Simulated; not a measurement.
Candidate structures and what became of them. CH6Cl2Si2, drawn as ClC[SiH2][SiH2]Cl. Multiplicity 1 throughout.

Start A:

```xyz
11

Cl    -1.3454     0.8034     2.0032
C     -1.5480     0.6058     0.2475
Si    -0.3918    -0.7201    -0.3814
Si     1.7298    -0.0322    -0.2339
Cl     2.2709     0.1762     1.7778
H     -2.5951     0.3095     0.0322
H     -1.3242     1.5648    -0.2634
H     -0.7018    -0.9922    -1.7925
H     -0.5721    -1.9511     0.4022
H      1.8709     1.2608    -0.9195
H      2.6068    -1.0249    -0.8721
```
Charge 0, spin multiplicity 1.

Level of theory: PBE/def2-TZVP, restricted as run.

```json
[
 {"": "A", "start": "force-field geometry of the drawing", "first stationary point": "minimum", "final structure": "same bonds", "point group; torsions Cl1-C2-Si3-Si4, C2-Si3-Si4-Cl5 (°)": "C1; -58, 85", "ΔE (kcal/mol)": "1.0"},
 {"": "B", "start": "torsions set: Cl1-C2-Si3-Si4 = -60 deg, C2-Si3-Si4-Cl5 = 60 deg", "first stationary point": "minimum", "final structure": "same bonds", "point group; torsions Cl1-C2-Si3-Si4, C2-Si3-Si4-Cl5 (°)": "C1; -58, 85", "ΔE (kcal/mol)": "1.0"},
 {"": "C", "start": "torsions set: Cl1-C2-Si3-Si4 = 0 deg, C2-Si3-Si4-Cl5 = 120 deg", "first stationary point": "minimum", "final structure": "same bonds", "point group; torsions Cl1-C2-Si3-Si4, C2-Si3-Si4-Cl5 (°)": "C1; 62, 54", "ΔE (kcal/mol)": "0.0"},
 {"": "D", "start": "torsions set: Cl1-C2-Si3-Si4 = 60 deg, C2-Si3-Si4-Cl5 = 120 deg", "first stationary point": "minimum", "final structure": "same bonds", "point group; torsions Cl1-C2-Si3-Si4, C2-Si3-Si4-Cl5 (°)": "C1; 52, 163", "ΔE (kcal/mol)": "0.2"},
 {"": "E", "start": "torsions set: Cl1-C2-Si3-Si4 = 120 deg, C2-Si3-Si4-Cl5 = -60 deg", "first stationary point": "minimum", "final structure": "same bonds", "point group; torsions Cl1-C2-Si3-Si4, C2-Si3-Si4-Cl5 (°)": "C1; 179, -56", "ΔE (kcal/mol)": "0.1"},
 {"": "F", "start": "torsions set: Cl1-C2-Si3-Si4 = 60 deg, C2-Si3-Si4-Cl5 = -120 deg", "first stationary point": "minimum", "final structure": "same bonds", "point group; torsions Cl1-C2-Si3-Si4, C2-Si3-Si4-Cl5 (°)": "C1; 58, -85", "ΔE (kcal/mol)": "1.0"}
]
```

ΔE is the electronic energy of the final structure above the lowest one found. Bonds are judged by distance (1.2 times the sum of covalent radii, 1.32 for bridging hydrogen, 1.5 where pieces are held stiffly; atoms across a flat four-ring of two O, N, S or halogen bridges, and doubly bridged s-block atoms, are not joined). A few starts can't show that the lowest structure is among them.
